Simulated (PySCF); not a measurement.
**Correlation energy of Rn⁷⁴⁺ (radon, charge +74)**

Starting occupation: [Ne] 3s2. Calculation: PySCF 2.14, in an even-tempered Gaussian basis (17 s from 9.9 bohr⁻², ratio 2.6; 14 p from 13 bohr⁻², ratio 2.6; 6 d from 13 bohr⁻², ratio 2.8; 4 f from 180 bohr⁻², ratio 2.8); X2C-1e with screened-nucleus spin-orbit coupling, Gaussian nucleus. Frozen: 1s2; 10 electrons correlated; the 46 highest virtual spinors left out.

MP2 pair energies summed by pair of shells (mhartree):

```
       pair   energy  share (%)
3s1/2-3s1/2  -119.39       22.8
2p1/2-2p3/2  -108.42       20.7
2p3/2-2p3/2  -101.30       19.4
2p3/2-3s1/2   -51.67        9.9
2p3/2-2s1/2   -46.00        8.8
2p1/2-2p1/2   -26.23        5.0
2p1/2-2s1/2   -26.15        5.0
2p1/2-3s1/2   -20.96        4.0
2s1/2-2s1/2   -12.79        2.4
2s1/2-3s1/2   -10.55        2.0
```

Total MP2 correlation energy: -523.45 mhartree.

The virtual space was cut to 56 spinors, which keep -458.04 of the -523.45 mhartree of MP2 correlation.

```csv
level,correlation energy (mhartree)
CCSD,-492.87
```

Diagnostics: T1 = 6.5e-05, largest double amplitude 0.077.

Cost of the coupled-cluster step: roughly 15 core-seconds, for 10 occupied and 56 virtual spinors.

The coupled-cluster values are those of the cut space; adding the MP2 remainder, -65.41 mhartree, estimates the full space.

At this charge the one-electron X2C treatment keeps the bare 1/r₁₂, with no two-electron picture change or Breit term. The effect here is smaller than on the frozen 1s shell.
